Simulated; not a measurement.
Ag II, 46 electrons, occupied as [Kr] 4d10.

Calculated with a radial shooting solver on a logarithmic mesh with Libxc functionals: scalar-relativistic Kohn-Sham, r2SCAN, spin-polarised, spherical densities, finite nucleus; meta-GGA in the generalised Kohn-Sham scheme; Fermi nuclear charge, rms radius 4.5454 fm.

Energy parts (hartree):
| part | energy |
|---|---|
| total | -5316.38927 |
| kinetic | 5523.18621 |
| electron-nucleus | -12837.20752 |
| Hartree | 2147.10682 |
| exchange-correlation | -149.47477 |

Orbitals (lengths in bohr, moments of r in powers of bohr; <r^-3> diverges for s and p1/2):
[
 {"orbital": "1s", "occ.": "2", "eigenvalue (hartree)": "-932.9748", "<r^-3>": "-", "<r^2>": "0.001309"},
 {"orbital": "2s", "occ.": "2", "eigenvalue (hartree)": "-138.1321", "<r^-3>": "-", "<r^2>": "0.02145"},
 {"orbital": "2p", "occ.": "6", "eigenvalue (hartree)": "-123.8251", "<r^-3>": "3779", "<r^2>": "0.01692"},
 {"orbital": "3s", "occ.": "2", "eigenvalue (hartree)": "-25.77603", "<r^-3>": "-", "<r^2>": "0.1546"},
 {"orbital": "3p", "occ.": "6", "eigenvalue (hartree)": "-21.03857", "<r^-3>": "677.7", "<r^2>": "0.1564"},
 {"orbital": "3d", "occ.": "10", "eigenvalue (hartree)": "-13.58560", "<r^-3>": "92.12", "<r^2>": "0.1424"},
 {"orbital": "4s", "occ.": "2", "eigenvalue (hartree)": "-3.88826", "<r^-3>": "-", "<r^2>": "0.9510"},
 {"orbital": "4p", "occ.": "6", "eigenvalue (hartree)": "-2.51752", "<r^-3>": "108.8", "<r^2>": "1.157"},
 {"orbital": "4d", "occ.": "10", "eigenvalue (hartree)": "-0.58021", "<r^-3>": "8.573", "<r^2>": "2.318"}
]

The highest occupied level is 4d at -15.788 eV. For comparison, the ionisation energy in NIST's Atomic Spectra Database is 21.484 eV (measured). In exact Kohn-Sham theory the highest level is minus the ionisation energy, but local and semilocal functionals leave it too shallow, through self-interaction and a potential that decays too fast; potentials with the right tail come closer. The density falls to 0.001 e/bohr^3 at r = 3.56 bohr. Summed over all electrons, <r^2> = 34.84 bohr^2, which gives a Langevin (diamagnetic) susceptibility term of -27.6 x 10^-6 cm^3/mol. The electron density at the nucleus is 1.493e+05 e/bohr^3 (large components only).

Timing: the run behind this took 0.24 s (wall time) on one thread (processor not recorded).
